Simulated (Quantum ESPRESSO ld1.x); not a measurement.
All-electron atom: Fr10+ in [Xe] 4f14 5d9. Method: non-relativistic Kohn-Sham, LDA (Slater exchange, VWN5 correlation), spin-unpolarised, spherical densities, point nucleus; relativity is left out, which matters for an element this heavy; computed with ld1.x of Quantum ESPRESSO 7.5.

Unscreened Slater integrals over Kohn-Sham orbitals (cm^-1).

F0(5d,5d): 201820
F2(5d,5d): 107890
F4(5d,5d): 73640
F0(5d,5p): 212890
F2(5d,5p): 113210
G1(5d,5p): 143200
G3(5d,5p): 90571
F0(5d,5s): 217030
G2(5d,5s): 109920
F0(5d,4f): 255550
F2(5d,4f): 67864
F4(5d,4f): 32798
G1(5d,4f): 19435
G3(5d,4f): 20246
G5(5d,4f): 16855
F0(5d,4d): 255180
F2(5d,4d): 68727
F4(5d,4d): 32523
G0(5d,4d): 15823
G2(5d,4d): 19584
G4(5d,4d): 16613
F0(5p,5p): 226480
F2(5p,5p): 122840
F0(5p,5s): 231680
G1(5p,5s): 161240
F0(5p,4f): 281100
F2(5p,4f): 83314
G2(5p,4f): 24902
G4(5p,4f): 22982
F0(5p,4d): 280690
F2(5p,4d): 84691
G1(5p,4d): 22741
G3(5p,4d): 22915
F0(5s,5s): 237360
F0(5s,4f): 292020
G3(5s,4f): 26599
F0(5s,4d): 291560
G2(5s,4d): 25776
F0(4f,4f): 513060
F2(4f,4f): 263140
F4(4f,4f): 169530
F6(4f,4f): 123330
F0(4f,4d): 503120
F2(4f,4d): 249940
F4(4f,4d): 161720
G1(4f,4d): 274280
G3(4f,4d): 181840
G5(4f,4d): 131380
F0(4d,4d): 500260
F2(4d,4d): 255840
F4(4d,4d): 172590

Derived for the open shells (J is the average intra-shell exchange parameter used in DFT+U). 5d: Racah B = F2/49 - 5 F4/441 = 1367 cm^-1, C = 35 F4/441 = 5844 cm^-1, C/B = 4.28, F4/F2 = 0.683, J = (F2 + F4)/14 = 12970 cm^-1.

Timing: the run behind this took 1.4 s of wall time on one thread (processor not recorded).
